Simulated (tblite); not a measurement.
C₇H₁₅NSi.
Numbering: `[CH3:1][Si@@H:2]([CH2:3][C:4]#[N:5])[C:6]([CH3:7])([CH3:8])[CH3:9]` (hydrogens: H10, H11, H12 on C1; H13 on Si2; H14, H15 on C3; H16, H17, H18 on C7; H19, H20, H21 on C8; H22, H23, H24 on C9)

Cartesian coordinates in Å at the GFN2-xTB level; atoms count from 1:
```
atom  x, y, z in Å
C1     1.5001    1.9219   -0.3326
Si2    0.6519    0.3243   -0.9096
C3     1.9347   -1.1105   -0.7640
C4     2.2273   -1.4218    0.5957
N5     2.4404   -1.6528    1.6971
C6    -0.9376   -0.0658    0.1003
C7    -2.1066    0.7527   -0.4537
C8    -1.2876   -1.5526   -0.0037
C9    -0.7464    0.2875    1.5779
H10    0.8191    2.7667   -0.3629
H11    1.8691    1.8271    0.6853
H12    2.3477    2.1634   -0.9673
H13    0.3262    0.3888   -2.3477
H14    1.5549   -2.0074   -1.2530
H15    2.8609   -0.8206   -1.2601
H16   -1.8944    1.8183   -0.4017
H17   -3.0111    0.5586    0.1217
H18   -2.3034    0.4957   -1.4921
H19   -2.2243   -1.7560    0.5142
H20   -0.5134   -2.1647    0.4540
H21   -1.4040   -1.8564   -1.0427
H22   -0.5687    1.3533    1.7032
H23    0.0934   -0.2560    2.0052
H24   -1.6401    0.0262    2.1441
```

Computed values, GFN2-xTB/tblite, gas phase, harmonic and unscaled. This tight-binding method is rough: wavenumbers can miss measured ones by several per cent, in bad cases by 10 to 20. Modes of hydrogen on silicon can be 10 to 20 % off. One conformer, not necessarily the lowest.

Harmonic wavenumbers (cm⁻¹): 36.2, 54.2, 96.6, 134.6, 151.7, 166.4, 183.1, 224.0, 250.5, 274.8, 279.1, 291.8, 357.5, 377.7, 388.1, 390.2, 476.5, 594.5, 616.2, 646.8, 700.8, 724.0, 787.6, 824.1, 836.0, 890.9, 968.1, 972.7, 973.5, 1023.6, 1035.1, 1037.5, 1081.0, 1175.1, 1220.8, 1221.8, 1235.7, 1370.5, 1412.0, 1414.0, 1415.4, 1434.9, 1474.4, 1481.8, 1500.2, 1500.3, 1502.0, 1514.9, 1517.1, 1519.4, 2168.8, 2396.6, 2983.9, 2991.2, 3003.6, 3004.7, 3010.7, 3016.3, 3024.9, 3030.3, 3031.6, 3033.6, 3033.9, 3039.4, 3040.6, 3047.0.

A = 1675, B = 1064, C = 888.3 MHz; mass 141.097 u (most abundant isotopes); point group C1, symmetry number 1.

Question: Zero-point energy?

Answer: Half the sum of the wavenumbers: 44306 cm⁻¹ = 530.02 kJ/mol.

Question: What is S at 200 K and 1 bar for an ideal gas of classical rigid rotors and harmonic oscillators?

Answer: Translation 162.28, rotation 119.27, vibration 111.99: S = 393.5 J/(mol K).

Question: And Cp and H(200 K) − H(0)?

Answer: Cp = 154.98 J/(mol K), of which vibrations give 121.72 (their classical limit is 66 R = 548.8); H(200 K) − H(0) = 18.99 kJ/mol without the zero-point energy, 12.34 from vibrations.

Question: Which modes carry the vibrational entropy at 200 K?

Answer: 36.2 cm⁻¹: 19.52; 54.2 cm⁻¹: 16.20; 96.6 cm⁻¹: 11.51; 134.6 cm⁻¹: 8.90; 151.7 cm⁻¹: 7.99; 166.4 cm⁻¹: 7.30 J/(mol K); the other 60 give 40.57 together.

Question: What must be added to the electronic energy to get the Gibbs energy at 200 K and 1 bar?

Answer: ZPE + [H(200 K) − H(0)] − T·S = 530.02 + 18.99 − 78.71 = 470.30 kJ/mol.

Question: Blend soft modes into free rotors: weight 1/[1 + (100 cm⁻¹/ν̃)⁴] for the oscillator and the rest for a rotor with moment μB/(μ + B), μ = h/(8π²ν), B = 10⁻⁴⁴ kg m². What vibrational entropy results?

Answer: 103.98 J/(mol K) in place of 111.99, which changes −T·S at 200 K by +1.60 kJ/mol.

Question: How do the functions run with temperature in this model?

Answer: 
| T (K) | S (J/(mol K)) | Cp (J/(mol K)) | H − H(0) (kJ/mol) | G − H(0) (kJ/mol) | ln q(vib) |
| --- | --- | --- | --- | --- | --- |
| 100 | 307.4 | 97.6 | 6.23 | -24.51 | 2.39 |
| 300 | 466.0 | 205.6 | 37.03 | -102.77 | 9.72 |
| 500 | 592.8 | 294.7 | 87.45 | -208.97 | 16.74 |
| 800 | 752.8 | 386.0 | 190.63 | -411.62 | 26.47 |
| 1000 | 843.7 | 427.9 | 272.22 | -571.45 | 32.43 |

q(vib) and H(0) count from the zero-point level.

Hindered rotation and anharmonicity are outside this model. Other conformers, if any are populated, would add a mixing term that is left out. The structure is chiral; the term R ln 2 for an equal mix with its mirror image is left out.

Timing: the GFN2-xTB harmonic vibrations run behind this (24 atoms in its input) needed 2.2 s of wall time on one thread of Arm Neoverse N1. The host was shared, so the time is rough.
